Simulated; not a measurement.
# Nudged elastic band run: BClF2H2

input.yaml

```yaml
crystal:
  periodic: [false, false, false]
  atoms:
    - { symbol: B, position_ang: [-0.000715, -0.142039, 0.122759] }
    - { symbol: Cl, position_ang: [-0.005822, -0.605216, 1.872446] }
    - { symbol: F, position_ang: [1.159609, -0.203146, -0.516709] }
    - { symbol: H, position_ang: [-1.044871, -0.109216, -0.460415] }
    - { symbol: F, position_ang: [0.032108, 1.958385, 0.527849] }
    - { symbol: H, position_ang: [0.10129, 1.829932, 1.46977] }
basis:
  gaussian: { orbitals: "6-31G*" }
hamiltonian:
  xc: pbe
  dispersion: d4
neb:
  order_check: false
  images: 7
  f_tol: 0.03
  max_iterations: 60
  final_atoms:
    - { symbol: B, position_ang: [0.2116712, 0.26737216, -0.66271041] }
    - { symbol: Cl, position_ang: [-0.59776704, 0.61512635, 3.41602656] }
    - { symbol: F, position_ang: [0.98025816, 0.29172415, -1.73910874] }
    - { symbol: H, position_ang: [-0.72476697, -0.47456597, -0.56875581] }
    - { symbol: F, position_ang: [0.51551001, 1.11063721, 0.33461022] }
    - { symbol: H, position_ang: [-0.14330635, 0.9184061, 2.23563817] }
  initial_path:
    images:
      - { positions_ang: [[-0.000715, -0.142039, 0.122759], [-0.005822, -0.605216, 1.872446], [1.159609, -0.203146, -0.516709], [-1.044871, -0.109216, -0.460415], [0.032108, 1.958385, 0.527849], [0.10129, 1.829932, 1.46977]] }
      - { positions_ang: [[-0.00134662, -0.10816755, 0.09363966], [-0.0049552, -0.44799259, 1.95835318], [1.15459877, -0.15816687, -0.55103439], [-1.04214253, -0.0838614, -0.49239712], [0.04403812, 1.85263132, 0.51988725], [0.09140647, 1.67425709, 1.48725141]] }
      - { positions_ang: [[-0.00197825, -0.07429611, 0.06452033], [-0.0040884, -0.29076917, 2.04426035], [1.14958853, -0.11318774, -0.58535978], [-1.03941405, -0.05850681, -0.52437923], [0.05596823, 1.74687765, 0.51192551], [0.08152293, 1.51858219, 1.50473282]] }
      - { positions_ang: [[-0.00260987, -0.04042466, 0.03540099], [-0.0032216, -0.13354576, 2.13016753], [1.1445783, -0.06820862, -0.61968518], [-1.03668558, -0.03315221, -0.55636135], [0.06789835, 1.64112397, 0.50396376], [0.0716394, 1.36290728, 1.52221424]] }
      - { positions_ang: [[-0.00324149, -0.00655322, 0.00628166], [-0.0023548, 0.02367766, 2.21607471], [1.13956807, -0.02322949, -0.65401057], [-1.0339571, -0.00779762, -0.58834346], [0.07982847, 1.53537029, 0.49600202], [0.06175586, 1.20723237, 1.53969565]] }
      - { positions_ang: [[0.05048668, 0.06192813, -0.16096636], [-0.15120786, 0.17153983, 2.51606267], [1.09974059, 0.05550892, -0.92528511], [-0.95665957, -0.1244897, -0.58344655], [0.18874885, 1.42918702, 0.45565407], [0.01049031, 1.13502581, 1.71368128]] }
      - { positions_ang: [[0.10421485, 0.13040947, -0.32821437], [-0.30006092, 0.319402, 2.81605063], [1.05991311, 0.13424733, -1.19655966], [-0.87936204, -0.24118179, -0.57854963], [0.29766924, 1.32300375, 0.41530612], [-0.04077525, 1.06281924, 1.88766691]] }
      - { positions_ang: [[0.15794303, 0.19889081, -0.49546239], [-0.44891398, 0.46726418, 3.1160386], [1.02008563, 0.21298574, -1.4678342], [-0.8020645, -0.35787388, -0.57365272], [0.40658962, 1.21682048, 0.37495817], [-0.0920408, 0.99061267, 2.06165254]] }
      - { positions_ang: [[0.2116712, 0.26737216, -0.66271041], [-0.59776704, 0.61512635, 3.41602656], [0.98025816, 0.29172415, -1.73910874], [-0.72476697, -0.47456597, -0.56875581], [0.51551001, 1.11063721, 0.33461022], [-0.14330635, 0.9184061, 2.23563817]] }
```

Command:

```bash
$ dft run input.yaml --threads 1 --pin off --max-ram 2048MiB --backend cpu --events-out ev --progress --plain --runs-dir out
```

Output, in part (warnings, iteration lines, the closing report on the highest movable image, with atoms numbered from 0):

```
NEB end point (image 0): max|allowed force component| = 1.206e-2 eV/Å (the criterion of neb.relax_end_points is 1.000e-2)
NEB end point (image 8): max|allowed force component| = 2.353e-2 eV/Å (the criterion of neb.relax_end_points is 1.000e-2)
NEB iter   1: max|band force component| = 5.053e0 eV/Å  barrier→ = 1.5909 eV  barrier← = 2.3379 eV  Δτ_max = 0.1973 Å  (217 SCF iters)
NEB iter   2: max|band force component| = 2.644e0 eV/Å  barrier→ = 0.7238 eV  barrier← = 1.4708 eV  Δτ_max = 0.1967 Å  (226 SCF iters)
NEB iter   3: max|band force component| = 2.886e0 eV/Å  barrier→ = 0.7192 eV  barrier← = 1.4662 eV  Δτ_max = 0.1001 Å  (214 SCF iters)
NEB iter   4: max|band force component| = 2.029e0 eV/Å  barrier→ = 0.5804 eV  barrier← = 1.3274 eV  Δτ_max = 0.1012 Å  (203 SCF iters)
NEB iter   5: max|band force component| = 2.326e0 eV/Å  barrier→ = 0.3843 eV  barrier← = 1.1313 eV  Δτ_max = 0.0498 Å  (194 SCF iters)
NEB iter   6: max|band force component| = 1.770e0 eV/Å  barrier→ = 0.3284 eV  barrier← = 1.0754 eV  Δτ_max = 0.0990 Å  (191 SCF iters)
NEB iter   7: max|band force component| = 9.293e-1 eV/Å  barrier→ = 0.2862 eV  barrier← = 1.0332 eV  Δτ_max = 0.0877 Å  (204 SCF iters)
NEB iter   8: max|band force component| = 1.065e0 eV/Å  barrier→ = 0.2433 eV  barrier← = 0.9903 eV  Δτ_max = 0.0441 Å  (191 SCF iters)
NEB iter   9: max|band force component| = 5.362e-1 eV/Å  barrier→ = 0.2169 eV  barrier← = 0.9639 eV  Δτ_max = 0.0438 Å  (190 SCF iters)
NEB iter  10: max|band force component| = 5.837e-1 eV/Å  barrier→ = 0.2075 eV  barrier← = 0.9545 eV  Δτ_max = 0.0221 Å  (193 SCF iters)
NEB iter  11: max|band force component| = 6.455e-1 eV/Å  barrier→ = 0.2005 eV  barrier← = 0.9475 eV  CI = image 2  Δτ_max = 0.0442 Å  (192 SCF iters)
NEB iter  12: max|band force component| = 4.049e-1 eV/Å  barrier→ = 0.2359 eV  barrier← = 0.9829 eV  CI = image 2  Δτ_max = 0.0439 Å  (189 SCF iters)
NEB iter  13: max|band force component| = 3.085e-1 eV/Å  barrier→ = 0.2540 eV  barrier← = 1.0010 eV  CI = image 2  Δτ_max = 0.0437 Å  (191 SCF iters)
NEB iter  14: max|band force component| = 1.617e-1 eV/Å  barrier→ = 0.2569 eV  barrier← = 1.0038 eV  CI = image 2  Δτ_max = 0.0429 Å  (194 SCF iters)
NEB iter  15: max|band force component| = 9.625e-2 eV/Å  barrier→ = 0.2580 eV  barrier← = 1.0050 eV  CI = image 2  Δτ_max = 0.0437 Å  (194 SCF iters)
NEB iter  16: max|band force component| = 8.612e-1 eV/Å  barrier→ = 0.2582 eV  barrier← = 1.0052 eV  CI = image 2  Δτ_max = 0.0221 Å  (192 SCF iters)
NEB iter  17: max|band force component| = 5.123e-1 eV/Å  barrier→ = 0.2580 eV  barrier← = 1.0050 eV  CI = image 2  Δτ_max = 0.0221 Å  (187 SCF iters)
NEB iter  18: max|band force component| = 3.198e-1 eV/Å  barrier→ = 0.2579 eV  barrier← = 1.0049 eV  CI = image 2  Δτ_max = 0.0110 Å  (183 SCF iters)
NEB iter  19: max|band force component| = 2.287e-1 eV/Å  barrier→ = 0.2579 eV  barrier← = 1.0049 eV  CI = image 2  Δτ_max = 0.0055 Å  (171 SCF iters)
NEB iter  20: max|band force component| = 1.155e-1 eV/Å  barrier→ = 0.2580 eV  barrier← = 1.0049 eV  CI = image 2  Δτ_max = 0.0110 Å  (159 SCF iters)
NEB iter  21: max|band force component| = 5.027e-2 eV/Å  barrier→ = 0.2580 eV  barrier← = 1.0049 eV  CI = image 2  Δτ_max = 0.0222 Å  (158 SCF iters)
NEB iter  22: max|band force component| = 1.136e-1 eV/Å  barrier→ = 0.2580 eV  barrier← = 1.0049 eV  CI = image 2  Δτ_max = 0.0110 Å  (165 SCF iters)
NEB iter  23: max|band force component| = 6.676e-2 eV/Å  barrier→ = 0.2580 eV  barrier← = 1.0049 eV  CI = image 2  Δτ_max = 0.0110 Å  (162 SCF iters)
NEB iter  24: max|band force component| = 2.445e-1 eV/Å  barrier→ = 0.2580 eV  barrier← = 1.0049 eV  CI = image 2  Δτ_max = 0.0055 Å  (165 SCF iters)
NEB iter  25: max|band force component| = 9.066e-2 eV/Å  barrier→ = 0.2580 eV  barrier← = 1.0049 eV  CI = image 2  Δτ_max = 0.0110 Å  (152 SCF iters)
NEB iter  26: max|band force component| = 3.952e-1 eV/Å  barrier→ = 0.2580 eV  barrier← = 1.0049 eV  CI = image 2  Δτ_max = 0.0055 Å  (162 SCF iters)
NEB iter  27: max|band force component| = 1.432e-1 eV/Å  barrier→ = 0.2580 eV  barrier← = 1.0049 eV  CI = image 2  Δτ_max = 0.0110 Å  (160 SCF iters)
NEB iter  28: max|band force component| = 8.387e-2 eV/Å  barrier→ = 0.2580 eV  barrier← = 1.0049 eV  CI = image 2  Δτ_max = 0.0110 Å  (159 SCF iters)
NEB iter  29: max|band force component| = 3.559e-1 eV/Å  barrier→ = 0.2580 eV  barrier← = 1.0049 eV  CI = image 2  Δτ_max = 0.0055 Å  (157 SCF iters)
NEB iter  30: max|band force component| = 5.517e-2 eV/Å  barrier→ = 0.2580 eV  barrier← = 1.0049 eV  CI = image 2  Δτ_max = 0.0110 Å  (151 SCF iters)
NEB iter  31: max|band force component| = 3.006e-2 eV/Å  barrier→ = 0.2580 eV  barrier← = 1.0049 eV  CI = image 2  Δτ_max = 0.0110 Å  (146 SCF iters)
NEB iter  32: max|band force component| = 1.622e-1 eV/Å  barrier→ = 0.2580 eV  barrier← = 1.0049 eV  CI = image 2  Δτ_max = 0.0055 Å  (135 SCF iters)
NEB iter  33: max|band force component| = 2.218e-2 eV/Å  barrier→ = 0.2580 eV  barrier← = 1.0049 eV  CI = image 2  Δτ_max = 0.0000 Å  (309 SCF iters)
Total energy: -18655.06110319 eV, -685.5608506875 hartree
Atom 0 at     0.012623     0.198877     0.023072 Å, force     0.000012     0.000001    -0.000012 eV/Å
Atom 1 at    -0.005313    -0.227667     2.035746 Å, force     0.000005    -0.000001     0.000002 eV/Å
Atom 2 at     1.170505    -0.148202    -0.531920 Å, force    -0.000001     0.000001     0.000007 eV/Å
Atom 3 at    -1.047942    -0.096395    -0.442554 Å, force    -0.000010     0.000006     0.000000 eV/Å
Atom 4 at     0.059148     1.721814     0.428808 Å, force    -0.000001    -0.000015     0.000006 eV/Å
Atom 5 at     0.052579     1.280273     1.502548 Å, force    -0.000004     0.000009    -0.000004 eV/Å
Dipole moment:    -0.090087     0.212688     0.058117 e Å
```

The forces met the threshold. A vibrational analysis at the climbing image gives one clearly imaginary mode, 667i cm⁻¹: a first-order saddle point. The orbitals stay closed-shell, which can raise the energy where a bond breaks towards radicals; this wasn't checked here.

Final band (atoms are numbered from 1 in the order of the input):

| image | path coordinate (Å) | energy (kJ/mol) | B1–Cl2 (Å) | F5–H6 (Å) | B1–F5 (Å) |
| --- | --- | --- | --- | --- | --- |
| 0 | 0.00 | 0.0 | 1.81 | 0.95 | 2.14 |
| 1 | 0.42 | 6.8 | 1.88 | 0.98 | 1.85 |
| 2 | 0.83 | 24.9 | 2.06 | 1.16 | 1.58 |
| 3 | 1.37 | -35.9 | 2.50 | 1.67 | 1.38 |
| 4 | 1.90 | -66.2 | 3.02 | 2.10 | 1.34 |
| 5 | 2.44 | -70.0 | 3.49 | 2.16 | 1.34 |
| 6 | 2.98 | -70.7 | 3.76 | 2.07 | 1.34 |
| 7 | 3.51 | -71.5 | 3.98 | 2.03 | 1.34 |
| 8 | 4.05 | -72.1 | 4.17 | 2.02 | 1.34 |

Run time: 5.3 min on 1 thread of Arm Neoverse V1 (shared host), peak memory 0.11 GiB.
